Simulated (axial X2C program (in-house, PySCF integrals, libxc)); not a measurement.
## Worked dissociation energy of RaPd⁺: TPSS, 2c

Calculated with an in-house relativistic program for diatomic molecules. Two-component (2c) means X2C with spin–orbit coupling and atomic mean-field two-electron Coulomb and Gaunt terms. Basis: Ra dyall-v2z [13s15p10d5f], Pd dyall-v2z [10s10p7d2f] (cores contracted in-house); Gaussian nuclei, density fitting, unrestricted open shells. Masses: Ra 226.025 u, Pd 105.903 u.

Molecular state: Ω = 1/2 (⟨Sz⟩ = 0.50, ⟨Lz⟩ = 0.00 at TPSS).

* E(Ra+) (2M_J = 1): -24998.390990 hartree
* E(Pd) (2M_J = 0): -5043.034361 hartree
* E(RaPd⁺) at Re: -30041.503471 hartree
* ωe: 143.7 cm⁻¹
* ωexe: 0.263 cm⁻¹

Q: Work out De and D0.

A: De = -24998.390990 + (-5043.034361) − (-30041.503471) = 0.07812 hartree = 2.126 eV. The zero-point energy is ωe/2 − ωexe/4 = 72 cm⁻¹ = 0.009 eV, so D0 = 2.117 eV.

One determinant describes the state; a PBE0 search over occupations chose it and may have missed a lower one. De is counted from the lowest determinant-based energies of the atoms at the same level, without counterpoise correction. Density functionals use the spin component along the axis (collinear). Under one Hamiltonian the search converged a single determinant, so lower ones may well exist.

Each atomic determinant is the lowest at this level and need not be a pure J level. Totals compare only within one Hamiltonian and basis.

Timing: the calculation behind this (2 atoms in its input) needed 18 s of wall time on one thread of Arm Neoverse N1. The host was shared with other jobs, which can slow a run.
